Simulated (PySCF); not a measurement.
Screening by computed properties: pick the candidate that meets the target.

All species are isolated and taken at one optimised geometry, non-relativistic unless stated. Electronic properties by PySCF.

The conformers computed, where there is a choice (atom-mapped SMILES and torsion angles):
- `[O:1]=[CH:2][NH:3][SiH2:4][OH:5]`: O1–C2–N3–Si4 0°, C2–N3–Si4–O5 -1°, H–O5–Si4–N3 1°
- `[NH2:1][C:2](=[O:3])[SiH2:4][OH:5]`: N1–C2–Si4–O5 180°, H–N1–C2–O3 179°, H–N1–C2–O3 0°, H–O5–Si4–C2 0°
- `[O:1]=[C:2]([OH:3])[CH2:4][CH2:5][Cl:6]`: O1–C2–C4–C5 -3°, C2–C4–C5–Cl6 179°, H–O3–C2–O1 0°
- `[CH3:1][CH2:2][O:3][CH2:4][C:5]([NH2:6])=[O:7]`: C1–C2–O3–C4 -179°, C2–O3–C4–C5 180°, O3–C4–C5–N6 0°, H–N6–C5–C4 0°, H–N6–C5–C4 180°
- `[CH3:1][CH2:2][CH2:3][SiH2:4][GeH3:5]`: C1–C2–C3–Si4 179°, C2–C3–Si4–Ge5 60°

**Question.** Wanted: HOMO–LUMO gap above 7 eV (B3LYP/def2-SVPD) and lowest triplet excitation (Tamm–Dancoff) above 4.2 eV (TDA B3LYP/def2-SVPD), at PBE0-D3(BJ)/def2-SVP geometries. Which candidate meets both?
A. `O[SiH2]NC=O`
B. `NC(=O)[SiH2]O`
C. `CC#CB(Cl)Cl`
D. `[MgH2]`

**Answer.** A. Computed values:
```csv
species,HOMO–LUMO gap,lowest triplet excitation (Tamm–Dancoff)
CC#CB(Cl)Cl,5.56 eV,3.96 eV
[MgH2],6.16 eV,4.82 eV
NC(=O)[SiH2]O,6.59 eV,4.37 eV
O[SiH2]NC=O,7.37 eV,5.13 eV
```

**Question.** Wanted: lowest singlet excitation between 4.6 eV and 5.4 eV (TDDFT B3LYP/def2-SVPD) and electronic spatial extent ⟨r²⟩ about the centre of nuclear charge below 540 bohr² (B3LYP/def2-SVPD), at PBE0-D3(BJ)/def2-SVP geometries. Which candidate meets both?
A. `O=CN[SiH2]O`
B. `[SiH2]([GeH3])CCC`
C. `NC(=O)[SiH2]O`
D. `OC(=O)CCCl`
E. `FC1C=[CH][GeH2][C]=1F`
F. `C(OCC(=O)N)C`
G. `[MgH2]`

**Answer.** G. Computed values:
| species | lowest singlet excitation | electronic spatial extent ⟨r²⟩ about the centre of nuclear charge |
| --- | --- | --- |
| FC1C=[CH][GeH2][C]=1F | 4.23 eV | 1009 bohr² |
| NC(=O)[SiH2]O | 4.99 eV | 555 bohr² |
| [MgH2] | 5.15 eV | 54 bohr² |
| O=CN[SiH2]O | 5.60 eV | 521 bohr² |
| C(OCC(=O)N)C | 5.74 eV | 1067 bohr² |
| OC(=O)CCCl | 5.88 eV | 983 bohr² |
| [SiH2]([GeH3])CCC | 6.85 eV | 1433 bohr² |

**Question.** Wanted: dipole moment above 4.3 D (B3LYP/def2-SVPD) and static isotropic polarisability below 80 au (B3LYP/def2-SVPD), at PBE0-D3(BJ)/def2-SVP geometries. Which candidate meets both?
A. `FC1=[C](F)[GeH2][CH]=C1`
B. `CCC[SiH2][GeH3]`
C. `NC(=O)[SiH2]O`
D. `O=C(CCCl)O`
E. `CC#CB(Cl)Cl`
F. `[MgH2]`
G. `O=CN[SiH2]O`

**Answer.** C. Computed values:
```
                species  dipole moment  static isotropic polarisability
                 [MgH2]         0.00 D                          33.9 au
        CCC[SiH2][GeH3]         1.11 D                         102.8 au
             O=C(CCCl)O         1.95 D                          59.3 au
FC1=[C](F)[GeH2][CH]=C1         2.56 D                          74.9 au
            CC#CB(Cl)Cl         3.21 D                          82.3 au
            O=CN[SiH2]O         4.17 D                          53.7 au
          NC(=O)[SiH2]O         4.35 D                          56.5 au
```

**Question.** Wanted: HOMO energy below -7.76 eV (B3LYP/def2-SVPD) and smallest rotational constant above 1.6 GHz (PBE0-D3(BJ)/def2-SVP), at PBE0-D3(BJ)/def2-SVP geometries. Which candidate meets both?
A. `CC#CB(Cl)Cl`
B. `O=CN[SiH2]O`
C. `C(CCCl)(=O)O`
D. `O[SiH2]C(=O)N`
E. `CCC[SiH2][GeH3]`
F. `[H][Mg][H]`

**Answer.** B. Computed values:
```
        species  HOMO energy  smallest rotational constant
   C(CCCl)(=O)O     -8.25 eV                     1.060 GHz
    O=CN[SiH2]O     -7.98 eV                     2.343 GHz
    CC#CB(Cl)Cl     -7.82 eV                     0.868 GHz
CCC[SiH2][GeH3]     -7.70 eV                     0.801 GHz
  O[SiH2]C(=O)N     -7.38 eV                     2.169 GHz
     [H][Mg][H]     -7.06 eV                    86.230 GHz
```

Wall time of the runs with 3 to 17 atoms in the input: PBE0-D3(BJ)/def2-SVP geometry optimisation (6 runs), 1.5 s to 2.3 min each; TDDFT B3LYP/def2-SVPD (8 runs), 0.6 s to 3.8 min each. They ran on one thread of various Arm Neoverse and Intel Xeon processors (where recorded). This isn't a like-for-like benchmark. Some hosts were shared, so the times are rough.
